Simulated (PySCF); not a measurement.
PySCF input for C₂F₅, SMILES F[C](F)C(F)(F)F, multiplicity 2, PBE/def2-TZVP. The structure is a stationary point at PBE0-D3(BJ)/def2-SVP. The isomer is the one that the SMILES or the coordinates give; other isomers of the formula were not compared.

```python
import numpy as np
from pyscf import gto, scf, dft, lo
from pyscf.data import radii
from pyscf.prop.polarizability import uks as pol

mol = gto.M(
    atom='''
    F     1.50087837   -0.00201092   -1.08994893
    C     0.86563804    0.35434987    0.00000000
    F     1.50087837   -0.00201092    1.08994893
    C    -0.60781144    0.01995842    0.00000000
    F    -0.81146725   -1.29956780   -0.00000000
    F    -1.18108695    0.52702539    1.08175327
    F    -1.18108695    0.52702539   -1.08175327
    ''',
    basis='def2-TZVP',
    charge=0,
    spin=1,
    max_memory=1600,
    verbose=4,
)
mf = dft.UKS(mol, xc='pbe').density_fit(auxbasis='def2-universal-jkfit')
mf.grids.level = 3
mf.conv_tol = 1e-10
mf.max_cycle = 100
mf.kernel()
fine, coarse = mf.grids, dft.Grids(mol).set(level=1).build(with_non0tab=True)
for _ in range(3):  # follow internal instabilities
    mf.grids = coarse
    mo, _, stable, _ = mf.stability(return_status=True, nroots=4)
    mf.grids = fine
    if stable:
        break
    mf.kernel(mf.make_rdm1(mo, mf.mo_occ))
mf.analyze()

# [left out here: the lines that compute and print the populations, bond orders and multipoles]
```

Program output:

```
[...]
spin_pop of  6 F 2px      -0.00187
spin_pop of  6 F 2py       0.00152
spin_pop of  6 F 2pz       0.00109
spin_pop of  6 F 3px       0.00018
spin_pop of  6 F 3py      -0.00001
spin_pop of  6 F 3pz       0.00002
spin_pop of  6 F 4px       0.00000
spin_pop of  6 F 4py      -0.00000
spin_pop of  6 F 4pz       0.00001
spin_pop of  6 F 3dxy      0.00002
spin_pop of  6 F 3dyz     -0.00000
spin_pop of  6 F 3dz^2     0.00001
spin_pop of  6 F 3dxz      0.00000
spin_pop of  6 F 3dx2-y2   -0.00000
spin_pop of  6 F 4dxy      0.00000
spin_pop of  6 F 4dyz      0.00000
spin_pop of  6 F 4dz^2     0.00001
spin_pop of  6 F 4dxz      0.00000
spin_pop of  6 F 4dx2-y2    0.00000
spin_pop of  6 F 4f-3      0.00000
spin_pop of  6 F 4f-2      0.00000
spin_pop of  6 F 4f-1     -0.00000
spin_pop of  6 F 4f+0      0.00000
spin_pop of  6 F 4f+1     -0.00000
spin_pop of  6 F 4f+2     -0.00000
spin_pop of  6 F 4f+3     -0.00000
 ** Mulliken Spin Density (per atom)  **
spin density of  0 F =      0.08982
spin density of  1 C =      0.76783
spin density of  2 F =      0.08982
spin density of  3 C =      0.01683
spin density of  4 F =      0.03340
spin density of  5 F =      0.00116
spin density of  6 F =      0.00116
 ** Mulliken pop alpha/beta on meta-lowdin orthogonal AOs **
 ** Mulliken pop       alpha | beta **
pop of  0 F 1s        0.99997 | 0.99998
pop of  0 F 2s        0.91105 | 0.90935
pop of  0 F 3s        0.00249 | 0.00222
pop of  0 F 4s        0.00050 | 0.00039
pop of  0 F 5s        0.00002 | 0.00002
pop of  0 F 2px       0.91578 | 0.91620
pop of  0 F 2py       0.97138 | 0.87812
pop of  0 F 2pz       0.82865 | 0.83527
pop of  0 F 3px       0.00162 | 0.00155
pop of  0 F 3py       0.00202 | 0.00054
pop of  0 F 3pz       0.00131 | 0.00123
pop of  0 F 4px       0.00010 | 0.00010
pop of  0 F 4py       0.00010 | 0.00008
pop of  0 F 4pz       0.00010 | 0.00011
pop of  0 F 3dxy      0.00034 | 0.00036
pop of  0 F 3dyz      0.00083 | 0.00092
pop of  0 F 3dz^2     0.00133 | 0.00134
pop of  0 F 3dxz      0.00153 | 0.00153
pop of  0 F 3dx2-y2    0.00035 | 0.00032
pop of  0 F 4dxy      0.00004 | 0.00004
pop of  0 F 4dyz      0.00009 | 0.00009
pop of  0 F 4dz^2     0.00016 | 0.00016
pop of  0 F 4dxz      0.00019 | 0.00018
pop of  0 F 4dx2-y2    0.00004 | 0.00004
pop of  0 F 4f-3      0.00000 | 0.00001
pop of  0 F 4f-2      0.00004 | 0.00004
pop of  0 F 4f-1      0.00004 | 0.00004
pop of  0 F 4f+0      0.00003 | 0.00004
pop of  0 F 4f+1      0.00009 | 0.00009
pop of  0 F 4f+2      0.00003 | 0.00003
pop of  0 F 4f+3      0.00000 | 0.00001
pop of  1 C 1s        0.99993 | 0.99994
pop of  1 C 2s        0.56710 | 0.43320
pop of  1 C 3s        0.01069 | 0.00516
pop of  1 C 4s        0.00046 | 0.00039
pop of  1 C 5s        0.00008 | 0.00008
pop of  1 C 2px       0.43780 | 0.41903
pop of  1 C 2py       0.81922 | 0.21965
pop of  1 C 2pz       0.31994 | 0.31197
pop of  1 C 3px       0.00662 | 0.00661
pop of  1 C 3py       0.00267 | 0.00200
pop of  1 C 3pz       0.00858 | 0.00841
pop of  1 C 4px       0.00036 | 0.00036
pop of  1 C 4py       0.00022 | 0.00013
pop of  1 C 4pz       0.00053 | 0.00053
pop of  1 C 3dxy      0.00208 | 0.00157
pop of  1 C 3dyz      0.00241 | 0.00254
pop of  1 C 3dz^2     0.00278 | 0.00237
pop of  1 C 3dxz      0.00146 | 0.00148
pop of  1 C 3dx2-y2    0.00253 | 0.00222
pop of  1 C 4dxy      0.00030 | 0.00023
pop of  1 C 4dyz      0.00005 | 0.00004
pop of  1 C 4dz^2     0.00020 | 0.00018
pop of  1 C 4dxz      0.00053 | 0.00052
pop of  1 C 4dx2-y2    0.00030 | 0.00013
pop of  1 C 4f-3      0.00024 | 0.00021
pop of  1 C 4f-2      0.00007 | 0.00007
pop of  1 C 4f-1      0.00015 | 0.00021
pop of  1 C 4f+0      0.00026 | 0.00032
pop of  1 C 4f+1      0.00044 | 0.00036
pop of  1 C 4f+2      0.00022 | 0.00031
pop of  1 C 4f+3      0.00022 | 0.00040
pop of  2 F 1s        0.99997 | 0.99998
pop of  2 F 2s        0.91105 | 0.90935
pop of  2 F 3s        0.00249 | 0.00222
pop of  2 F 4s        0.00050 | 0.00039
pop of  2 F 5s        0.00002 | 0.00002
pop of  2 F 2px       0.91578 | 0.91620
pop of  2 F 2py       0.97138 | 0.87812
pop of  2 F 2pz       0.82865 | 0.83527
pop of  2 F 3px       0.00162 | 0.00155
pop of  2 F 3py       0.00202 | 0.00054
pop of  2 F 3pz       0.00131 | 0.00123
pop of  2 F 4px       0.00010 | 0.00010
pop of  2 F 4py       0.00010 | 0.00008
pop of  2 F 4pz       0.00010 | 0.00011
pop of  2 F 3dxy      0.00034 | 0.00036
pop of  2 F 3dyz      0.00083 | 0.00092
pop of  2 F 3dz^2     0.00133 | 0.00134
pop of  2 F 3dxz      0.00153 | 0.00153
pop of  2 F 3dx2-y2    0.00035 | 0.00032
pop of  2 F 4dxy      0.00004 | 0.00004
pop of  2 F 4dyz      0.00009 | 0.00009
pop of  2 F 4dz^2     0.00016 | 0.00016
pop of  2 F 4dxz      0.00019 | 0.00018
pop of  2 F 4dx2-y2    0.00004 | 0.00004
pop of  2 F 4f-3      0.00000 | 0.00001
pop of  2 F 4f-2      0.00004 | 0.00004
pop of  2 F 4f-1      0.00004 | 0.00004
pop of  2 F 4f+0      0.00003 | 0.00004
pop of  2 F 4f+1      0.00009 | 0.00009
pop of  2 F 4f+2      0.00003 | 0.00003
pop of  2 F 4f+3      0.00000 | 0.00001
pop of  3 C 1s        0.99994 | 0.99994
pop of  3 C 2s        0.42782 | 0.42782
pop of  3 C 3s        0.00739 | 0.00670
pop of  3 C 4s        0.00068 | 0.00031
pop of  3 C 5s        0.00011 | 0.00008
pop of  3 C 2px       0.46866 | 0.45932
pop of  3 C 2py       0.35884 | 0.35577
pop of  3 C 2pz       0.34862 | 0.34760
pop of  3 C 3px       0.00740 | 0.00649
pop of  3 C 3py       0.00779 | 0.00769
pop of  3 C 3pz       0.00821 | 0.00819
pop of  3 C 4px       0.00067 | 0.00029
pop of  3 C 4py       0.00031 | 0.00029
pop of  3 C 4pz       0.00045 | 0.00045
pop of  3 C 3dxy      0.00271 | 0.00256
pop of  3 C 3dyz      0.00301 | 0.00302
pop of  3 C 3dz^2     0.00300 | 0.00295
pop of  3 C 3dxz      0.00189 | 0.00190
pop of  3 C 3dx2-y2    0.00309 | 0.00255
pop of  3 C 4dxy      0.00021 | 0.00019
pop of  3 C 4dyz      0.00016 | 0.00016
pop of  3 C 4dz^2     0.00021 | 0.00021
pop of  3 C 4dxz      0.00041 | 0.00041
pop of  3 C 4dx2-y2    0.00024 | 0.00025
pop of  3 C 4f-3      0.00026 | 0.00028
pop of  3 C 4f-2      0.00005 | 0.00005
pop of  3 C 4f-1      0.00026 | 0.00025
pop of  3 C 4f+0      0.00032 | 0.00032
pop of  3 C 4f+1      0.00035 | 0.00035
pop of  3 C 4f+2      0.00029 | 0.00030
pop of  3 C 4f+3      0.00037 | 0.00023
pop of  4 F 1s        0.99997 | 0.99998
pop of  4 F 2s        0.92063 | 0.91867
pop of  4 F 3s        0.00285 | 0.00267
pop of  4 F 4s        0.00039 | 0.00039
pop of  4 F 5s        0.00002 | 0.00002
pop of  4 F 2px       0.96743 | 0.94663
pop of  4 F 2py       0.77706 | 0.76701
pop of  4 F 2pz       0.96095 | 0.96097
pop of  4 F 3px       0.00213 | 0.00178
pop of  4 F 3py       0.00093 | 0.00091
pop of  4 F 3pz       0.00159 | 0.00159
pop of  4 F 4px       0.00008 | 0.00009
pop of  4 F 4py       0.00019 | 0.00015
pop of  4 F 4pz       0.00008 | 0.00008
pop of  4 F 3dxy      0.00094 | 0.00094
pop of  4 F 3dyz      0.00087 | 0.00087
pop of  4 F 3dz^2     0.00067 | 0.00067
pop of  4 F 3dxz      0.00006 | 0.00006
pop of  4 F 3dx2-y2    0.00178 | 0.00176
pop of  4 F 4dxy      0.00011 | 0.00012
pop of  4 F 4dyz      0.00011 | 0.00011
pop of  4 F 4dz^2     0.00009 | 0.00009
pop of  4 F 4dxz      0.00001 | 0.00001
pop of  4 F 4dx2-y2    0.00022 | 0.00022
pop of  4 F 4f-3      0.00008 | 0.00008
pop of  4 F 4f-2      0.00001 | 0.00001
pop of  4 F 4f-1      0.00005 | 0.00005
pop of  4 F 4f+0      0.00002 | 0.00002
pop of  4 F 4f+1      0.00000 | 0.00000
pop of  4 F 4f+2      0.00003 | 0.00003
pop of  4 F 4f+3      0.00005 | 0.00005
pop of  5 F 1s        0.99998 | 0.99998
pop of  5 F 2s        0.91642 | 0.91627
pop of  5 F 3s        0.00268 | 0.00266
pop of  5 F 4s        0.00042 | 0.00041
pop of  5 F 5s        0.00003 | 0.00003
pop of  5 F 2px       0.92323 | 0.92510
pop of  5 F 2py       0.93348 | 0.93195
pop of  5 F 2pz       0.83242 | 0.83133
pop of  5 F 3px       0.00191 | 0.00173
pop of  5 F 3py       0.00156 | 0.00157
pop of  5 F 3pz       0.00126 | 0.00124
pop of  5 F 4px       0.00010 | 0.00010
pop of  5 F 4py       0.00009 | 0.00009
pop of  5 F 4pz       0.00014 | 0.00013
pop of  5 F 3dxy      0.00047 | 0.00045
pop of  5 F 3dyz      0.00116 | 0.00116
pop of  5 F 3dz^2     0.00126 | 0.00126
pop of  5 F 3dxz      0.00127 | 0.00126
pop of  5 F 3dx2-y2    0.00033 | 0.00033
pop of  5 F 4dxy      0.00006 | 0.00006
pop of  5 F 4dyz      0.00015 | 0.00015
pop of  5 F 4dz^2     0.00016 | 0.00015
pop of  5 F 4dxz      0.00016 | 0.00015
pop of  5 F 4dx2-y2    0.00005 | 0.00005
pop of  5 F 4f-3      0.00001 | 0.00001
pop of  5 F 4f-2      0.00005 | 0.00005
pop of  5 F 4f-1      0.00005 | 0.00005
pop of  5 F 4f+0      0.00004 | 0.00004
pop of  5 F 4f+1      0.00006 | 0.00006
pop of  5 F 4f+2      0.00003 | 0.00003
pop of  5 F 4f+3      0.00001 | 0.00001
pop of  6 F 1s        0.99998 | 0.99998
pop of  6 F 2s        0.91642 | 0.91627
pop of  6 F 3s        0.00268 | 0.00266
pop of  6 F 4s        0.00042 | 0.00041
pop of  6 F 5s        0.00003 | 0.00003
pop of  6 F 2px       0.92323 | 0.92510
pop of  6 F 2py       0.93348 | 0.93195
pop of  6 F 2pz       0.83242 | 0.83133
pop of  6 F 3px       0.00191 | 0.00173
pop of  6 F 3py       0.00156 | 0.00157
pop of  6 F 3pz       0.00126 | 0.00124
pop of  6 F 4px       0.00010 | 0.00010
pop of  6 F 4py       0.00009 | 0.00009
pop of  6 F 4pz       0.00014 | 0.00013
pop of  6 F 3dxy      0.00047 | 0.00045
pop of  6 F 3dyz      0.00116 | 0.00116
pop of  6 F 3dz^2     0.00126 | 0.00126
pop of  6 F 3dxz      0.00127 | 0.00126
pop of  6 F 3dx2-y2    0.00033 | 0.00033
pop of  6 F 4dxy      0.00006 | 0.00006
pop of  6 F 4dyz      0.00015 | 0.00015
pop of  6 F 4dz^2     0.00016 | 0.00015
pop of  6 F 4dxz      0.00016 | 0.00015
pop of  6 F 4dx2-y2    0.00005 | 0.00005
pop of  6 F 4f-3      0.00001 | 0.00001
pop of  6 F 4f-2      0.00005 | 0.00005
pop of  6 F 4f-1      0.00005 | 0.00005
pop of  6 F 4f+0      0.00004 | 0.00004
pop of  6 F 4f+1      0.00006 | 0.00006
pop of  6 F 4f+2      0.00003 | 0.00003
pop of  6 F 4f+3      0.00001 | 0.00001
In total            29.00000 | 28.00000
 [note: PySCF takes these on meta-Lowdin orbitals]
 ** Mulliken atomic charges   ( Nelec_alpha | Nelec_beta ) **
charge of  0F =     -0.19059  (     4.64020      4.55039 )
charge of  1C =      0.39091  (     3.18846      2.42063 )
charge of  2F =     -0.19059  (     4.64020      4.55039 )
charge of  3C =      0.70939  (     2.65372      2.63689 )
charge of  4F =     -0.24538  (     4.63939      4.60599 )
charge of  5F =     -0.23687  (     4.61901      4.61785 )
charge of  6F =     -0.23687  (     4.61901      4.61785 )
Dipole moment(X, Y, Z, Debye):  0.38384,  0.15816,  0.00000
Mulliken charges [-0.0944  0.1671 -0.0944  0.3662 -0.1186 -0.1129 -0.1129] spin [7.160e-02 8.115e-01 7.160e-02 1.570e-02 2.910e-02 3.000e-04 3.000e-04]
lowdin charges [ 0.2662 -0.4771  0.2662 -0.7934  0.2347  0.2517  0.2517] spin [0.0998 0.6876 0.0998 0.0786 0.0319 0.0012 0.0012]
meta_lowdin charges [-0.1906  0.3909 -0.1906  0.7094 -0.2454 -0.2369 -0.2369] spin [0.0898 0.7678 0.0898 0.0168 0.0334 0.0012 0.0012]
bond order F1-C2: Mayer 1.178, Wiberg (Lowdin) 1.933
bond order F1-F3: Mayer 0.011, Wiberg (Lowdin) 0.109
bond order C2-F3: Mayer 1.178, Wiberg (Lowdin) 1.933
bond order F1-C4: Mayer 0.021, Wiberg (Lowdin) 0.124
bond order C2-C4: Mayer 0.966, Wiberg (Lowdin) 1.186
bond order F3-C4: Mayer 0.021, Wiberg (Lowdin) 0.124
bond order C2-F5: Mayer 0.032, Wiberg (Lowdin) 0.132
bond order C4-F5: Mayer 1.168, Wiberg (Lowdin) 1.795
bond order C2-F6: Mayer 0.016, Wiberg (Lowdin) 0.128
bond order C4-F6: Mayer 1.191, Wiberg (Lowdin) 1.820
bond order C2-F7: Mayer 0.016, Wiberg (Lowdin) 0.128
bond order C4-F7: Mayer 1.191, Wiberg (Lowdin) 1.820
dipole / D [0.3838 0.1582 0.    ] traceless quadrupole (Buckingham) / D A [[-0.0759  0.2202  0.    ]
 [ 0.2202  0.6466  0.    ]
 [ 0.      0.     -0.5707]]
ESP charges [-0.0343  0.0498 -0.0343  0.3491 -0.1    -0.1152 -0.1152]
Isotropic polarizability 28.7038246749
Polarizability anisotropy 4.07314604978
```

The run converged.
